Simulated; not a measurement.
Isoelectronic series with 43 electrons, all held in the configuration [Kr] 4d5 5s2, which need not be the ground one along the series. Method: Dirac Kohn-Sham, PBEsol, spin-unpolarised, spherical densities, finite nucleus; open shells fill j = l - 1/2 first; Fermi nuclear charge, rms radius of each element as measured or else 0.836 A^(1/3) + 0.57 fm; computed with a radial shooting solver on a logarithmic mesh with Libxc functionals. Total energies (hartree) and mean radii <r> (bohr):

[
 {"ion": "Tc", "E (hartree)": "-4283.97745", "5s1/2": "3.285", "4d5/2": "1.739", "4d3/2": "1.716", "4p3/2": "1.183"},
 {"ion": "Cd5+", "E (hartree)": "-5584.46858", "5s1/2": "1.937", "4d5/2": "1.075", "4d3/2": "1.066", "4p3/2": "0.9264"},
 {"ion": "I10+", "E (hartree)": "-7079.96278", "5s1/2": "1.455", "4d5/2": "0.8231", "4d3/2": "0.8157", "4p3/2": "0.7604"},
 {"ion": "Ce15+", "E (hartree)": "-8775.5357", "5s1/2": "1.179", "4d5/2": "0.6751", "4d3/2": "0.6684", "4p3/2": "0.6459"},
 {"ion": "Eu20+", "E (hartree)": "-10677.8627", "5s1/2": "0.9951", "4d5/2": "0.5750", "4d3/2": "0.5685", "4p3/2": "0.5618"},
 {"ion": "Er25+", "E (hartree)": "-12795.1874", "5s1/2": "0.8614", "4d5/2": "0.5019", "4d3/2": "0.4954", "4p3/2": "0.4972"},
 {"ion": "Ta30+", "E (hartree)": "-15137.4262", "5s1/2": "0.7589", "4d5/2": "0.4458", "4d3/2": "0.4392", "4p3/2": "0.4459"},
 {"ion": "Pt35+", "E (hartree)": "-17716.5412", "5s1/2": "0.6773", "4d5/2": "0.4012", "4d3/2": "0.3945", "4p3/2": "0.4040"},
 {"ion": "Bi40+", "E (hartree)": "-20546.9645", "5s1/2": "0.6105", "4d5/2": "0.3649", "4d3/2": "0.3580", "4p3/2": "0.3692"},
 {"ion": "Ra45+", "E (hartree)": "-23646.0277", "5s1/2": "0.5544", "4d5/2": "0.3346", "4d3/2": "0.3275", "4p3/2": "0.3397"},
 {"ion": "Np50+", "E (hartree)": "-27036.2662", "5s1/2": "0.5065", "4d5/2": "0.3089", "4d3/2": "0.3016", "4p3/2": "0.3143"},
 {"ion": "Cf55+", "E (hartree)": "-30743.9975", "5s1/2": "0.4650", "4d5/2": "0.2869", "4d3/2": "0.2793", "4p3/2": "0.2924"},
 {"ion": "Lr60+", "E (hartree)": "-34803.6331", "5s1/2": "0.4284", "4d5/2": "0.2678", "4d3/2": "0.2599", "4p3/2": "0.2730"}
]

Run times: 13 timed runs behind this took 0.13 to 0.16 s of wall time each (median 0.14 s), on one thread (processor not recorded).
